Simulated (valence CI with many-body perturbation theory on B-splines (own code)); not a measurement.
# Cn97+: calculated level list

Level of theory: valence CI with perturbative core correlation (CI+MBPT): five valence electrons over a frozen Dirac-Fock core [Ne], a basis of 9 s, 9 p, 8 d, 6 f, 3 g, 1 h functions for each j, with the one-electron correlation potential Σ1, the two-electron term Σ2, the three-electron term Σ3, Breit, model QED; selected CI, second order for the rest, scaled by the run's own slope (own B-spline code, finite nucleus).

The last digits are not significant, and no measured levels were compared; by estimate large intervals hold to a few tenths of a per cent, small ones and those within an open d or f shell to about a per cent. Among the levels kept, up to 1500 cm⁻¹ of a level comes from second order outside the variational space, and about a tenth of that is noise between levels of different J, which matters for small intervals. The start configuration was taken from a lighter ion of the sequence.

Levels 1 to 35 of 35, with energies above the lowest level, (3s^2 3p1/2^2 3p3/2) J=3/2. "Leading %" is the weight of the configuration and term that name the level; weights of strongly mixed levels are sums over their largest components and can fall short, so below about 35 % the name and the second component can differ from the true leading terms, or belong to a minority configuration. In the jj column 3d3/2^4 stands for four electrons in 3d with j = 3/2. Lifetimes count E1, E2, E3, M1 and M2 decay at the calculated energies, and are blank where another channel may lead or the interval is too uncertain; long ones can be off by a factor of two.

```csv
No.,Configuration,Term,J,E (Ry),Leading %,g,Lifetime,Leading jj
1,3s2 3p3,2P°,3/2,0.00,50,1.303,,3s^2 3p1/2^2 3p3/2 (100 %)
2,3s2 3p2 3d,2D,3/2,29.11,44,0.763,29.7 ps,3s^2 3p1/2^2 3d3/2 (100 %)
3,3s2 3p2 3d,2D,5/2,70.85,37,1.170,304 fs,3s^2 3p1/2^2 3d5/2 (100 %)
4,3s2 3p3,4S°,3/2,217.50,55,1.437,4.72 ps,3s^2 3p1/2 3p3/2^2 (100 %)
5,3s2 3p3,2D°,5/2,218.68,100,1.162,7.03 ps,3s^2 3p1/2 3p3/2^2 (100 %)
6,3s2 3p3,2P°,1/2,220.74,100,0.612,7.29 ps,3s^2 3p1/2 3p3/2^2 (100 %)
7,3s 3p4,4P,5/2,242.46,62,1.407,54.9 fs,3s 3p1/2^2 3p3/2^2 (92 %)
8,3s2 3p2 3d,4F,3/2,244.96,22,1.075,54.4 fs,3s^2 3p1/2 3p3/2 3d3/2 (60 %)
9,3s2 3p2 3d,4F,5/2,245.87,47,0.952,5.39 ps,3s^2 3p1/2 3p3/2 3d3/2 (97 %)
10,3s 3p4,2S,1/2,245.95,34,1.232,48.1 fs,3s 3p1/2^2 3p3/2^2 (51 %)
11,3s2 3p2 3d,4D,1/2,246.65,51,0.869,210 fs,3s^2 3p1/2 3p3/2 3d3/2 (73 %)
12,3s2 3p2 3d,4D,3/2,246.78,23,0.931,48.2 fs,3s^2 3p1/2 3p3/2 3d3/2 (76 %)
13,3s2 3p2 3d,2G,7/2,247.17,58,0.978,35.8 ps,3s^2 3p1/2 3p3/2 3d3/2 (100 %)
14,3s2 3p2 3d,2D,5/2,251.70,37,1.117,5.33 fs,3s^2 3p1/2 3p3/2 3d3/2 (95 %)
15,3s2 3p2 3d,2P,1/2,253.64,32,1.661,3.56 fs,3s^2 3p1/2 3p3/2 3d3/2 (78 %)
16,3s2 3p2 3d,2D,3/2,254.23,23,1.174,2.38 fs,3s^2 3p1/2 3p3/2 3d3/2 (63 %)
17,3s 3p3 3d,4D°,5/2,271.12,28,1.204,1.39 ps,3s 3p1/2^2 3p3/2 3d3/2 (97 %)
18,3s 3p3 3d,4D°,3/2,271.30,29,1.172,249 fs,3s 3p1/2^2 3p3/2 3d3/2 (97 %)
19,3s 3p3 3d,4P°,1/2,271.76,47,2.190,1.34 ps,3s 3p1/2^2 3p3/2 3d3/2 (99 %)
20,3s 3p3 3d,2F°,7/2,272.54,29,1.176,2.50 ps,3s 3p1/2^2 3p3/2 3d3/2 (99 %)
21,3s 3p3 3d,2D°,3/2,274.36,20,1.007,43.4 fs,3s 3p1/2^2 3p3/2 3d3/2 (80 %)
22,3s2 3p 3d2,4G°,5/2,274.50,30,0.791,73.2 fs,3s^2 3p1/2 3d3/2^2 (61 %)
23,3s 3p3 3d,4D°,1/2,275.99,36,0.531,17.6 fs,3s 3p1/2^2 3p3/2 3d3/2 (78 %)
24,3s 3p3 3d,2F°,5/2,277.97,19,0.855,4.71 fs,3s 3p1/2^2 3p3/2 3d3/2 (63 %)
25,3s2 3p 3d2,2P°,1/2,283.08,40,0.614,3.75 fs,3s^2 3p1/2 3d3/2^2 (78 %)
26,3s2 3p 3d2,2D°,3/2,283.98,34,0.802,2.41 fs,3s^2 3p1/2 3d3/2^2 (78 %)
27,3s2 3p2 3d,4D,7/2,285.96,49,1.284,7.68 ps,3s^2 3p1/2 3p3/2 3d5/2 (100 %)
28,3s2 3p2 3d,2G,9/2,287.32,66,1.152,53.5 ps,3s^2 3p1/2 3p3/2 3d5/2 (100 %)
29,3s2 3p2 3d,2P,3/2,287.72,49,1.294,367 fs,3s^2 3p1/2 3p3/2 3d5/2 (100 %)
30,3s2 3p2 3d,2F,5/2,288.16,41,1.076,418 fs,3s^2 3p1/2 3p3/2 3d5/2 (100 %)
31,3s2 3p2 3d,4P,5/2,289.90,42,1.281,158 fs,3s^2 3p1/2 3p3/2 3d5/2 (99 %)
32,3s2 3p2 3d,2F,7/2,290.47,70,1.117,181 fs,3s^2 3p1/2 3p3/2 3d5/2 (100 %)
33,3s2 3p2 3d,2D,3/2,291.65,59,0.919,255 fs,3s^2 3p1/2 3p3/2 3d5/2 (100 %)
34,3s2 3p2 3d,2P,1/2,291.87,54,1.212,210 fs,3s^2 3p1/2 3p3/2 3d5/2 (99 %)
35,3s 3p2 3d2,4F,3/2,301.10,44,0.502,4.43 ps,3s 3p1/2^2 3d3/2^2 (100 %)
```

The ionisation energy to 3s2 3p2 3P_0 of the next ion comes out as 16122 eV. All 35 levels together are meant to be complete up to 301.49 Ry.

Cost: the calculation behind this took 33 s (wall time) on one thread of Arm Neoverse V1. The host was shared with other jobs.
